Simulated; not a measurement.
Two structures of CH7AlO4, closed shell, reached by relaxing down either side of one saddle point (PBE0-D4/def2-TZVP). Energies are electronic, without zero-point energy. Computed with an electronic-structure code (basis: def2-TZVPP and def2-QZVPP); correlated methods freeze the cores. Extrapolation: Hartree–Fock as exp(−7.88 √X), correlation as X^−2.97. First:

```xyz
13
angstrom
Al -0.1775 -0.8439 0.5805
O 1.3926 -1.5542 0.6923
O -1.1461 -1.2333 -0.7830
O -1.0797 -0.4515 1.9794
H 1.5622 0.4582 -0.2979
O 0.6883 0.7832 -0.0410
C 0.1059 1.6167 -1.0504
H 1.5536 -2.4893 0.5982
H -2.0834 -1.3763 -0.6669
H -0.6628 -0.3921 2.8362
H -0.8133 2.0163 -0.6284
H 0.7887 2.4350 -1.2794
H -0.1284 1.0313 -1.9394
```

Second:

Al1  (-0.326, -0.598, 0.399)
O2  (1.409, -1.481, 0.632)
O3  (-0.968, -1.885, -0.541)
O4  (-1.132, -0.318, 1.876)
H5  (1.984, -0.896, 0.116)
O6  (0.502, 0.688, -0.390)
C7  (0.081, 1.890, -0.953)
H8  (1.320, -2.314, 0.148)
H9  (-1.837, -2.238, -0.360)
H10  (-0.942, 0.440, 2.424)
H11  (-0.594, 2.448, -0.291)
H12  (0.946, 2.532, -1.155)
H13  (-0.443, 1.731, -1.905)
(Å)

Task: Which bonds change from the first to the second?

Result: AlH₃O₃ ([OH][Al]([OH])[OH]) + CH₄O ([CH3][OH]) → CH₅AlO₃ ([CH3][O][Al]([OH])[OH]) + H₂O (still joined by a long Al–O bond); bonds formed: O2–H5; dative contacts that become bonds: Al1–O6; bonds broken: H5–O6; bonds weakened to dative contacts: Al1–O2.

Task: Give the saddle point's structure and its height above each. (To be estimated.)

Result: By the calculation: 13.33 kcal/mol above the first and 9.49 kcal/mol above the second (CCSD(T) at an estimated basis limit (MP2 extrapolated from triple and quadruple zeta, plus CCSD(T) − MP2 in triple zeta)).
Al1  (-0.397, -0.692, 0.629)
O2  (1.390, -1.212, 0.539)
O3  (-1.268, -1.415, -0.645)
O4  (-1.117, -0.636, 2.165)
H5  (1.339, -0.101, 0.071)
O6  (0.493, 0.807, 0.050)
C7  (0.243, 1.627, -1.069)
H8  (1.631, -1.911, -0.071)
H9  (-2.134, -1.792, -0.508)
H10  (-0.701, -0.242, 2.928)
H11  (-0.624, 2.262, -0.870)
H12  (1.107, 2.271, -1.251)
H13  (0.039, 1.034, -1.967)
(Å)

No T1 diagnostic of these runs exceeds 0.012.

Labels in which every atom is bracketed show which atoms are joined, not bond orders.

For scale, one of the runs: CCSD(T)/def2-TZVPP, 295 basis functions, launched by `dft run in.yaml --threads 8 --pin off --events-out ev --progress --plain --max-ram 19148MiB`. Hardware: 8 CPU threads of an Arm Neoverse V2, shared host. Wall time 3.6 min; peak host memory 10 GiB.
